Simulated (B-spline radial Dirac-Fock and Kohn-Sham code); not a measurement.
Total and shell-resolved photoionisation of Md⁵⁺

System: the Md⁵⁺ ion, 1s2 2s2 2p6 3s2 3p6 3d10 4s2 4p6 4d10 4f14 5s2 5p6 5d10 5f10 6s2 6p6.

Input of the calculation (task.json; shells as n, l, electrons):

```json
{"items": [{
  "Z": 101,
  "q": 5,
  "cfg": [[1, 0, 2], [2, 0, 2], [2, 1, 6], [3, 0, 2], [3, 1, 6], [3, 2, 10], [4, 0, 2], [4, 1, 6], [4, 2, 10], [4, 3, 14], [5, 0, 2], [5, 1, 6], [5, 2, 10], [5, 3, 10], [6, 0, 2], [6, 1, 6]],
  "A": 258,
  "rrms": 5.8921,
  "do": ["binding", "quiet", "photo"],
  "hv": [60, 400, 748.0, 800, 882.0, 2660.0, 2984.4, 5414.7, 7180.0, 8047.8, 15200.0, 22162.9, 58000.0, 80000, 82000.0, 119000.0]
}]}
```

Run with: `python xray_run.py task.json out`

Method: the independent-particle Dirac-Slater model, thresholds from Dirac-Fock. Computed with a B-spline atomic structure program.

Computed thresholds (eV): K 145599.6, L1 28476.2, L2 27516.7, L3 21434.5, M1 7526.6, M2 7088.9, M3 5642.6, M4 4971.5, M5 4698.8, N1 2109.8, N2 1906.1, N3 1508.3, N4 1189.5, N5 1119.2, N6 697.7, N7 678.7, O1 554.0, O2 467.7, O3 365.1, O4 236.5, O5 221.0, O6 79.01, O7 76.48, P1 135.8, P2 105.7, P3 85.72.

```tsv
photon energy (eV)	total (b)	K (%)	L (%)	M (%)	N (%)	O (%)	P (%)
400	886800	–	–	–	–	91.1	8.9
748	3.861e+06	–	–	–	81.5	17.6	0.9
800	4.321e+06	–	–	–	84.6	14.7	0.7
882	3.848e+06	–	–	–	84.6	14.7	0.7
2660	589300	–	–	–	84.1	15.0	0.9
2984.4	456100	–	–	–	83.7	15.4	1.0
5414.7	351900	–	–	67.7	26.3	5.5	0.5
7180	213500	–	–	73.0	21.8	4.8	0.5
8047.8	167800	–	–	74.0	20.9	4.7	0.5
15200	33960	–	–	73.8	20.6	5.0	0.6
22162.9	29560	–	56.2	32.2	9.0	2.2	0.3
58000	4072	–	74.3	18.8	5.2	1.4	0.2
80000	1751	–	74.5	18.6	5.2	1.4	0.3
82000	1641	–	74.5	18.6	5.2	1.4	0.3
119000	612.1	–	74.7	18.5	5.2	1.4	0.3
```
